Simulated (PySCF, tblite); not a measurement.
Species: C₅H₇PS.
Atom-mapped SMILES: `[CH3:1][CH2:2][c:3]1[cH:4][p:5][cH:6][s:7]1` (hydrogens: H8, H9, H10 on C1; H11, H12 on C2; H13 on C4; H14 on C6)

Structure used (GFN2-xTB), in Å, numbered top down from 1:
```xyz
14
C5H7PS angstrom
C     -1.9365   -0.5870    0.3019
C     -1.1218    0.3824   -0.5571
C      0.3365    0.2741   -0.2492
C      1.0634    1.1336    0.5051
P      2.7706    0.7742    0.7819
C      2.6978   -0.6590   -0.1341
S      1.2041   -1.0972   -0.8504
H     -2.9952   -0.4939    0.0732
H     -1.7883   -0.3733    1.3582
H     -1.6286   -1.6126    0.1105
H     -1.2892    0.1572   -1.6132
H     -1.4513    1.4064   -0.3691
H      0.6124    2.0186    0.9274
H      3.5253   -1.3241   -0.3072
```

Theory: CAM-B3LYP/def2-SVPD in PySCF (dipole) on a GFN2-xTB geometry, gas phase.

Masses are those of the commonest isotopes; rigid-rotor values at the optimised geometry. The values belong to one conformer with, in the numbering `[CH3:1][CH2:2][c:3]1[cH:4][p:5][cH:6][s:7]1`, C1–C2–C3–C4 -103°.

Q: What are A, B and C (MHz)?

A: Ia = 140.64, Ib = 375.41, Ic = 476.33 u·Å²; 505379 MHz·u·Å²/I gives A = 3594, B = 1346, C = 1061 MHz.

Q: Classify the top.

A: An asymmetric top; Ray's κ = -0.775.

Q: Is it planar, by Δ = Ic − Ia − Ib?

A: Not planar: Δ = Ic − Ia − Ib = -39.72 u·Å². For a rigid frame Δ = −2 Σ m c², so Σ m c² = 19.86 u·Å² lies off the ab plane: 6.64 from hydrogen and 13.22 from heavier atoms. The atom farthest from that plane is 1.48 Å away.

Q: Give the other two planar moments, Paa and Pbb, and the rms extents of the mass along the axes.

A: Paa = Σ m a² = (Ib + Ic − Ia)/2 = 355.55 and Pbb = Σ m b² = (Ia + Ic − Ib)/2 = 120.78 u·Å². With the mass M = 130.00 u, the rms extents √(P/M) along a, b and c are 1.65, 0.96, 0.39 Å.

Q: Which types of transition are allowed, and where do some lines up to J = 4 fall?

A: The dipole components are |μa| = 1.83 D, |μb| = 0.09 D, |μc| = 0.20 D. The squared components, which scale the intensities, stand as 1.00 : 0.00 : 0.01 (a : b : c). Some lines, for components of 0.1 D or more:

```csv
type,branch,"J(Ka,Kc)",MHz,lower level (cm⁻¹)
a,Q,"2(1,1) ← 2(1,2)",856,0.306
c,Q,"4(1,4) ← 4(0,4)",1271,0.791
a,Q,"3(1,2) ← 3(1,3)",1710,0.532
c,Q,"1(1,1) ← 1(0,1)",2247,0.080
a,R,"1(0,1) ← 0(0,0)",2407,0.000
a,R,"2(0,2) ← 1(0,1)",4789,0.080
c,Q,"4(2,3) ← 4(1,3)",5796,0.928
c,Q,"2(2,1) ← 2(1,1)",6742,0.335
a,R,"3(0,3) ← 2(0,2)",7121,0.240
a,R,"4(1,4) ← 3(1,3)",9011,0.532
a,R,"4(2,3) ← 3(2,2)",9609,0.801
a,R,"4(3,1) ← 3(3,0)",9684,1.200
a,R,"4(1,3) ← 3(1,2)",10144,0.589
c,Q,"4(3,2) ← 4(2,2)",11662,1.133
c,Q,"3(3,1) ← 3(2,1)",11839,0.805
c,R,"2(2,0) ← 1(1,0)",11867,0.165
c,R,"3(2,1) ← 2(1,1)",14090,0.335
```

Q: Estimate the classical rotational partition function at 10 K, 50 K and 298.15 K.

A: Point group C1, symmetry number σ = 1; q = (√π/σ)·√((kT/h)³/(ABC)), k/h = 20836.6 MHz/K: 2350 at 10 K, 26300 at 50 K, 383000 at 298.15 K.

Its GFN2-xTB frequencies are all real (lowest 39 cm⁻¹). Zero-point vibration and centrifugal distortion are left out. A rigid rotor knows nothing of internal rotation, which can split or shift real lines.

One of the runs behind this, the TDDFT CAM-B3LYP/def2-SVPD run (14 atoms in its input), took 38 s on one thread of Arm Neoverse V1, with a peak memory of 0.9 GiB. The host was shared with other jobs, which can slow a run.
